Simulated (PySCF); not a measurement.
Telling isomers of C$_{6}$H$_{6}$F$_{2}$ apart by NMR

PySCF 2.14.0 with density-fitted response routines calculation with spin–spin couplings from B3LYP/pcJ-1 (spin–dipole term left out of most H,H and C,H couplings), geometry: GFN2-xTB and shielding tensors at PBE0/pcSseg-1 (GIAO); non-relativistic, one averaged value for each set of equivalent atoms, gas phase, single conformer.

Referencing at the same level of theory: TMS for ¹H, ¹³C. Multiplet labels drop J under 1 Hz and among equivalent protons, and merge close values. Unscaled 3J(H,H) run several per cent high. Splittings of carbon signals by F and P are missing where no couplings were computed. Where no couplings were computed, multiplicities follow the n + 1 count of equivalent neighbours, and m marks all less simple cases (inequivalent or close neighbours, rings, F or P nearby). One-bond C–F couplings are unscaled and too large by tens of Hz. Shifts are as computed. Against solution values, carbons near 30 ppm lie about +3 ppm off and those near 130 ppm about +5 ppm. Of 1211 compounds with measured shifts, 218 miss one by over three times the rms of a fit or turn the order of signals round; such compounds aren't used in these exercises.

(1) Tabulate the signals of `C=C(F)/C=C\C=C/F`, `FC(F)C1C=CC=C1`, `FC1=C[C@@H](F)C=CC1` and their relative energies.

(2) What is the quickest way to tell C=C(F)/C=C\C=C/F from FC(F)C1C=CC=C1?

(3) What is the quickest way to tell C=C(F)/C=C\C=C/F from FC1=C[C@@H](F)C=CC1?

(4) What is the quickest way to tell FC(F)C1C=CC=C1 from FC1=C[C@@H](F)C=CC1?

Results:

(1) 
```json
{"SMILES": "C=C(F)/C=C\\C=C/F", "carbon types": "1×C 4×CH 1×CH2", "δC": "176.0, 161.8, 129.1, 125.3, 116.0, 104.2", "δH": "6.86 (m, 1H), 6.79 (m, 1H), 6.69 (m, 1H), 5.81 (m, 1H), 5.08 (ddd, 1H), 4.74 (ddd, 1H)", "E rel. (kcal/mol)": "21.0"}
{"SMILES": "FC(F)C1C=CC=C1", "carbon types": "6×CH", "δC": "143.1, 141.2, 123.6, 63.3", "δH": "6.88 (m, 2H), 6.74 (m, 2H), 5.42 (m, 1H), 3.66 (m, 1H)", "E rel. (kcal/mol)": "0.0"}
{"SMILES": "FC1=C[C@@H](F)C=CC1", "carbon types": "1×C 4×CH 1×CH2", "δC": "171.2, 134.2, 131.9, 109.7, 88.0, 31.6", "δH": "6.37 (m, 1H), 6.10 (m, 1H), 6.01 (m, 1H), 5.91 (m, 1H), 2.98 (m, 1H), 2.96 (m, 1H)", "E rel. (kcal/mol)": "2.7"}
```

Energies are electronic energies at PBE0/pcSseg-1 on these geometries, without zero-point or thermal terms, each for the one conformer computed, which needn't be the lowest.

(2) Count the carbon signals: 6 against 4. The first has a fully substituted alkene carbon (C) at 176.0 ppm, the second an allylic sp3 CH at 63.3 ppm. Their most deshielded carbons lie at 176.0 and 143.1 ppm.

(3) Both give the same number of carbon signals, with the same numbers of each carbon type, so the positions decide. The first has a terminal =CH2 carbon at 104.2 ppm, the second an allylic sp3 CH2 at 31.6 ppm. Their most deshielded carbons lie at 176.0 and 171.2 ppm. In the proton spectra the most deshielded non-exchanging signals are 6.86 (m, 1H) and 6.37 (m, 1H).

(4) Count the carbon signals: 4 against 6. The first has an allylic sp3 CH at 63.3 ppm, the second a fully substituted alkene carbon (C) at 171.2 ppm. Their most deshielded carbons lie at 143.1 and 171.2 ppm. In the proton spectra the most deshielded non-exchanging signals are 6.88 (m, 2H) and 6.37 (m, 1H).

Wall times with 14 atoms in the input: PBE0/pcSseg-1 NMR shielding (3 runs), 20 to 28 s each; B3LYP/pcJ-1 indirect spin-spin coupling, 66 s. They ran on one thread (processor not recorded). This isn't a like-for-like benchmark.
